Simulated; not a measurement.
Species: W. Configuration: [Xe] 4f14 5d4 6s2.

Calculated with a radial shooting solver on a logarithmic mesh with Libxc functionals: Dirac Kohn-Sham, B86b exchange with PBE correlation, spin-unpolarised, spherical densities, point nucleus; open shells are shared between the two j in proportion to 2j + 1.

Energy parts (eV):
| part | energy |
|---|---|
| total | -439929.46 |
| kinetic | 495784.72 |
| electron-nucleus | -1098993.23 |
| Hartree | 172158.71 |
| exchange-correlation | -8879.66 |

Orbitals (lengths in bohr, moments of r in powers of bohr):
| orbital | occ. | eigenvalue (eV) | <1/r> | <r^2> | <r^4> |
|---|---|---|---|---|---|
| 1s1/2 | 2 | -69405.85 | 87.14 | 0.0004628 | 5.814e-07 |
| 2s1/2 | 2 | -11970.74 | 21.20 | 0.007059 | 0.00008701 |
| 2p1/2 | 2 | -11445.92 | 21.16 | 0.005042 | 0.00005244 |
| 2p3/2 | 4 | -10092.81 | 17.77 | 0.006242 | 0.00007641 |
| 3s1/2 | 2 | -2756.791 | 7.780 | 0.04611 | 0.003216 |
| 3p1/2 | 2 | -2523.356 | 7.693 | 0.04232 | 0.002840 |
| 3p3/2 | 4 | -2230.754 | 6.818 | 0.04891 | 0.003753 |
| 3d3/2 | 4 | -1838.324 | 6.711 | 0.03792 | 0.002549 |
| 3d5/2 | 6 | -1774.708 | 6.504 | 0.03972 | 0.002775 |
| 4s1/2 | 2 | -568.7601 | 3.269 | 0.2282 | 0.07567 |
| 4p1/2 | 2 | -471.9836 | 3.157 | 0.2354 | 0.08277 |
| 4p3/2 | 4 | -404.1939 | 2.853 | 0.2708 | 0.1095 |
| 4d3/2 | 4 | -245.4156 | 2.638 | 0.2955 | 0.1411 |
| 4d5/2 | 6 | -232.9277 | 2.565 | 0.3088 | 0.1542 |
| 4f5/2 | 6 | -34.3759 | 2.100 | 0.4566 | 0.4975 |
| 4f7/2 | 8 | -32.1386 | 2.069 | 0.4723 | 0.5371 |
| 5s1/2 | 2 | -78.9043 | 1.264 | 1.282 | 2.427 |
| 5p1/2 | 2 | -50.2861 | 1.133 | 1.572 | 3.812 |
| 5p3/2 | 4 | -40.4704 | 1.024 | 1.867 | 5.426 |
| 5d3/2 | 1.6 | -4.9448 | 0.6604 | 4.980 | 53.26 |
| 5d5/2 | 2.4 | -4.2173 | 0.6305 | 5.514 | 66.76 |
| 6s1/2 | 2 | -5.7385 | 0.3999 | 11.51 | 215.3 |

The highest occupied level is 5d5/2 at -4.217 eV. Summed over all electrons, <r^2> = 69.78 bohr^2, which gives a Langevin (diamagnetic) susceptibility term of -55.3 x 10^-6 cm^3/mol. The density falls to 0.001 e/bohr^3 at r = 4.79 bohr.

Timing: the calculation behind this took 0.2 s on one thread (processor not recorded).
